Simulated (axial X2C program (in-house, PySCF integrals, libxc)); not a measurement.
Ω levels of OPaO⁻ from open-shell CI on f(δφ)1 s1 f(π)0

Calculated with an axial X2C code built on PySCF integrals: two-component X2C with atomic mean-field Coulomb and Gaunt terms, basis O dyall-v2z, Pa dyall-v2z (cores contracted in-house). Orbitals come from Hartree–Fock averaged over the configuration Pa f(δφ)1 s1 f(π)0; CI then distributes these electrons over the f(δφ), s, f(π) shells of Pa.

O–Pa–O held linear, both bonds 1.921 Å (near the minimum of the configuration average).

Active spinors (ω > 0):

```csv
shell,ω,ε (eV),character
f(δφ),5/2,11.15,100% Pa f
f(δφ),3/2,11.17,100% Pa f
f(δφ),5/2,11.55,100% Pa f
f(δφ),7/2,11.58,100% Pa f
s,1/2,2.01,"78% Pa s, 20% Pa d"
f(π),3/2,11.30,96% Pa f
f(π),1/2,11.31,98% Pa f
```

Lowest levels of this model:

```csv
Ω,energy (cm⁻¹),g∥,configuration
2,0,2.14,100% f(δφ)1 s1
3,376,6.18,100% f(δφ)1 s1
1,2348,0.06,100% f(δφ)1 s1
2,2617,4.06,100% f(δφ)1 s1
4,4377,10.00,100% f(δφ)1 s1
3,4944,6.07,100% f(δφ)1 s1
3,6043,7.76,100% f(δφ)1 s1
2,6325,3.86,100% f(δφ)1 s1
0,13079,0.00,100% s2
```

g∥ is the magnitude of 2⟨Lz + ge Sz⟩ for the +Ω component.

(1) From Ω and g∥ of the lowest level, whose 2⟨Lz + ge Sz⟩ is positive, find ⟨Sz⟩ and ⟨Lz⟩ (ge = 2.0023).

Occupations of the active spinors in the lowest level by ω, shell by shell in order of energy: -7/2: 0.00; -5/2: 0.00 0.00; -3/2: 0.00 0.00; -1/2: 1.00 0.00; 1/2: 0.00 0.00; 3/2: 0.00 0.00; 5/2: 0.97 0.03; 7/2: 0.00. The leading determinant has weight 0.97 among 10.

This point took 1.9 s on 1 thread of Arm Neoverse V2, on a shared host.

Dynamic correlation is missing, so gaps between terms are too wide and other configurations may lie lower; the lowest level listed is that of this model, not necessarily the ground state. At most 6 roots were kept for each Ω > 0 (twice that for Ω = 0) within 3.5 eV of the lowest, so higher up levels can be missing between those listed; levels with Ω > 0 are doubly degenerate and listed once, Ω = 0 levels singly. States that fill the shells left empty in the average are placed too high. For an anion, levels above electron detachment are held by the basis set. The molecule was held linear; bending was not examined.

## Answers

(1) Ω = ⟨Lz⟩ + ⟨Sz⟩ = 2 and ⟨Lz⟩ + ge⟨Sz⟩ = 1.070, so ⟨Sz⟩ = -0.93 and ⟨Lz⟩ = 2.93.
